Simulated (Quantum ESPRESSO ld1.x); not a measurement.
The mean radii <r> (bohr) of the occupied orbitals of an atom or ion are listed with their occupations. Method: scalar-relativistic Kohn-Sham, LDA (Slater exchange, VWN5 correlation), spin-polarised, spherical densities, point nucleus; computed with ld1.x of Quantum ESPRESSO 7.5.

orbital  occ.      <r>
1s up       1  0.01387
1s down     1  0.01387
2s up       1  0.05823
2s down     1  0.05823
2p up       3  0.05411
2p down     3  0.05411
3s up       1   0.1501
3s down     1   0.1501
3p up       3   0.1540
3p down     3   0.1540
3d up       5   0.1399
3d down     5   0.1399
4s up       1   0.3232
4s down     1   0.3231
4p up       3   0.3464
4p down     3   0.3462
4d up       5   0.3566
4d down     5   0.3564
4f up       7   0.3470
4f down     7   0.3465
5s up       1   0.6214

Name the element and its charge. Open shells, if any, are filled with parallel spins first.

Answer. Z = 91, protactinium, charge +30: Pa30+ in [Kr] 4d10 4f14 5s1. The 1s radius gives Z: for a bare nucleus <r> = (2 gamma + 1)/(2Z) with gamma = sqrt(1 - (Z/c)^2), 0.01371 bohr for Z = 91, and screening makes it slightly larger (0.01387 here). The occupations add up to 61, and the charge is Z minus that.

Timing: the calculation behind this needed 0.79 s (wall time) on one thread (processor not recorded).
